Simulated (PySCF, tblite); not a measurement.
Isomers of C8H6ClN, one GFN2-xTB conformer each. Single-point energies are computed at PBE0/pcSseg-1 (PySCF, gas phase, no added dispersion term), electronic only.

**Question.** Rank them by PBE0/pcSseg-1 energy, lowest first (kcal/mol).
A. `[CH:1]#[C:2][CH2:3][c:4]1[cH:5][cH:6][n:7][cH:8][c:9]1[Cl:10]` with C2–C3–C4–C5 -103°
B. `N#C[C@@]12C=C[C@H](C(Cl)=C2)C1`
C. `C#C[C@@H]1[C@@H]2C[C@@]1(Cl)[C@@H]2C#N`

**Answer.** A (0.0), B (4.7), C (51.2).

As drawn, the lowest has an aromatic ring, which the highest lacks; the highest has a four-membered ring and a C≡N group, which the lowest lacks. GFN2-xTB itself gives, in the same order: 0.0, 8.7, 56.4. Both levels put the same isomer lowest; measured from each level's own lowest isomer, the values differ by up to 5.2 kcal/mol (C#C[C@@H]1[C@@H]2C[C@@]1(Cl)[C@@H]2C#N: 56.4 against 51.2).

**Question.** Which frontier levels, dipoles and rotational constants go with these structures?

**Answer.** 
| SMILES | HOMO (eV, PBE0/pcSseg-1) | LUMO (eV) | dipole (D) | A, B, C (MHz) |
| --- | --- | --- | --- | --- |
| C#CCc1ccncc1Cl | -7.57 | -1.13 | 2.12 | 1652, 1028, 717.6 |
| N#C[C@@]12C=C[C@@H](C1)C(Cl)=C2 | -7.14 | -1.23 | 3.51 | 2525, 815.8, 710.5 |
| C#C[C@@H]1[C@@H]2C[C@@]1(Cl)[C@@H]2C#N | -8.17 | -0.11 | 4.38 | 1488, 1022, 805.1 |

**Question.** What happens when harmonic zero-point energies from GFN2-xTB frequencies are added?

**Answer.** 
```csv
SMILES,ZPE (kcal/mol),electronic (kcal/mol),with ZPE (kcal/mol)
C#CCc1ccncc1Cl,70.7,0.0,0.0
N#C[C@@]12C=C[C@@H](C1)C(Cl)=C2,72.4,4.7,6.4
C#C[C@@H]1[C@@H]2C[C@@]1(Cl)[C@@H]2C#N,70.9,51.2,51.5
```

The zero-point energies span 1.7 kcal/mol. The order is unchanged.

**Question.** As an exercise, what shares would exp(−E/RT) give at 2000 K from these electronic energies alone (no entropy, no degeneracies)?

**Answer.** RT = 3.974 kcal/mol: C#CCc1ccncc1Cl 76.5 %, N#C[C@@]12C=C[C@@H](C1)C(Cl)=C2 23.5 %, C#C[C@@H]1[C@@H]2C[C@@]1(Cl)[C@@H]2C#N under 0.1 %.

Wall times with 16 atoms in the input: PBE0/pcSseg-1 NMR shielding in PySCF (3 runs), 47 to 56 s each. They ran on one thread of Intel Xeon. The times give a sense of scale. The hosts were shared, so the times are rough.
